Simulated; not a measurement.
Reaction (formal exchange of groups at a B–Br bond): `OB(F)Br` + `BC` → `BCB(O)F` + HBr

Isolated molecules relaxed with PBE0-D4/def2-TZVP; ΔE leaves out vibrations. CCSD(T)/CBS adds triple-zeta CCSD(T) − MP2 to the extrapolated MP2 energy (def2 sets, frozen cores). This one scheme is used for every species. DFT in def2-TZVPP. B3LYP here is the variant with VWN-RPA as its local correlation; programs differ in this. For Br outer-core shells are correlated without core-valence functions, which leaves a few kJ/mol of doubt a bond. Scalar relativity is left out up to krypton. Each species was taken in one conformer, which may not be the lowest.

(1) Is it downhill or uphill in electronic energy at CCSD(T)/CBS, and by how much? (Estimate.)

(2) What do these levels give: revPBE-D4, r2SCAN-D4, r2SCAN0-D4, B3LYP, HF/def2-SVP, CCSD(T)/def2-SVP? (An estimate is asked.)

(3) What do rigid-rotor, harmonic-oscillator terms from PBE0-D4/def2-TZVP frequencies (298.15 K, 1 bar) make of the CCSD(T)/CBS value? (Best estimate.)

Largest T1 diagnostic among the species: 0.013.

## Answers

(1) The program gave: Uphill: ΔE = +12.9 kcal/mol.

(2) Computed: revPBE-D4 12.8, r2SCAN-D4 13.4, r2SCAN0-D4 13.4, B3LYP 13.6, HF/def2-SVP 14.1, CCSD(T)/def2-SVP 11.9 kcal/mol.

(3) The program gave: ΔZPE = -1.5 kcal/mol, ΔH = +11.8 kcal/mol, ΔS = -12 J/(mol·K), ΔG = +12.7 kcal/mol. Modes under 50 cm⁻¹ make the entropy rough.

Leaving LDA and LC-ωPBE aside and taking each functional with its dispersion term where it has one, the values, not all of them listed here, spread over 1.1 kcal/mol, from CAM-B3LYP-D4 to B2PLYP. LDA lies −1.7 kcal/mol from PBE without D4. At CCSD(T), def2-SVP lies −1.0 kcal/mol from the extrapolated value and def2-TZVPP −0.4 kcal/mol.

Wall-clock times of runs on species here (2 to 10 atoms): revPBE-D4/def2-TZVPP single point (4 runs), 0.59 to 1.5 s each; LC-wPBE/def2-TZVPP single point (3 runs), 0.55 to 2 s each; r2SCAN0-D4/def2-TZVPP single point (4 runs), 0.9 to 3.1 s each; PBE0-D4/def2-TZVP vibrational analysis (4 runs), 3.5 s to 1.7 min each. They ran on 2 threads of AMD EPYC 7R13 or Intel Xeon Platinum 8581C (where recorded). Some hosts were shared, so the times are rough. The program was a development build.
